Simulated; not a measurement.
Input (BHLYP/def2-TZVPD):

Input:
```yaml
crystal:
  periodic: [false, false, false]
  atoms:
    - {symbol: Fe, position_ang: [-0.00000000, -0.00000000, -1.35066566]}
    - {symbol: Br, position_ang: [0.00000000, 0.00000000, 1.00335163]}
basis:
  gaussian:
    orbitals: def2-TZVPD
hamiltonian:
  xc: {name: BHLYP}
total_charge: 1
magnetization: {spin_polarized: true, initial_magnetization: 4}
```

Output:

```
Functional definition: BHLYP
integrals: 0.05 GiB planned
806 factors; integrals over basis functions are off by at most 1.1e-3 eV
mean field: 0.68 GiB planned
mean field evaluation 1: about -104348.1013 eV, gradient 1.6e2 eV
mean field evaluation 2: about -103789.4846 eV, gradient 3.2e2 eV
mean field evaluation 4: about -104193.8093 eV, gradient 2.3e2 eV
mean field evaluation 8: about -104424.8524 eV, gradient 1.2e1 eV
mean field evaluation 16: about -104425.4682 eV, gradient 6.7e-2 eV
mean field evaluation 32: about -104425.4682 eV, gradient 2.8e-5 eV
mean field -104425.46823967 eV, -3837.5651756833 hartree, gradient 1.4e-5 eV, S^2 6.014687; 2 other end points of the search recorded, 0 dependent functions left out
reference -104425.46837688 eV, -3837.5651807257 hartree; 32, 28 occupied and 73, 77 virtual orbitals, 806 factors
Total energy: -104425.46837688 eV, -3837.5651807257 hartree
```

This state (charge 1, quintet) is run at the relaxed geometry of the species with charge 0 and multiplicity 6.
